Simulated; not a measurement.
Relaxation of C$_{4}$H$_{3}$BS (9 atoms, charge 0, multiplicity 1), to a largest force component of 0.02 eV/Å in at most 50 steps.

Level of theory: RKS B3LYP/def2-SVP.

```xyz
9
Properties=species:S:1:pos:R:3
S 0.276 -2.683 -0.407
B -0.476 -0.906 -0.626
C -0.050 0.248 0.312
C 0.857 0.421 1.330
C 0.564 1.602 1.480
C -0.293 1.758 0.531
H -0.593 -2.024 -0.299
H -1.218 -0.666 -1.487
H -0.894 2.543 0.137
```

Task: Where does it end, and by what steps?

Result: The run converged. After 20 steps the energy has fallen by 8.028 eV; H7 moved furthest, 1.19 Å. The start is strongly strained (largest force component 13 eV/Å), so its close contacts needn't be bonds. Parted: B2–H7.

```csv
step,energy less start (eV),largest force component (eV/Å),accepted
0,0.0000,12.842,yes
1,-2.5050,6.018,yes
2,-3.8836,2.385,yes
3,-4.9858,3.551,yes
4,-5.9557,2.888,yes
5,-6.7368,2.075,yes
6,-7.1061,0.893,yes
7,-7.4013,0.926,yes
8,-7.6514,1.390,yes
9,-7.8674,0.349,yes
10,-7.9719,0.259,yes
11,-7.9960,0.479,yes
12,-7.9959,0.582,no
13,-8.0040,0.467,yes
14,-8.0217,0.060,yes
15,-8.0235,0.044,yes
16,-8.0250,0.110,yes
17,-8.0265,0.136,yes
18,-8.0273,0.053,yes
19,-8.0275,0.051,yes
20,-8.0278,0.013,yes
```

```xyz
9
Properties=species:S:1:pos:R:3
S -0.111 -2.363 0.189
B -0.485 -0.773 -0.523
C 0.101 0.492 0.150
C 1.315 0.892 0.883
C 0.346 1.421 1.802
C -0.311 1.753 0.563
H -0.796 -3.122 -0.698
H -1.168 -0.669 -1.506
H -0.720 2.660 0.112
```

Whether the end is a true minimum wasn't checked by a vibrational analysis.

Time of the run: 110 s on 2 threads of Arm Neoverse N1, with other jobs on the host, peak memory 0.24 GiB.
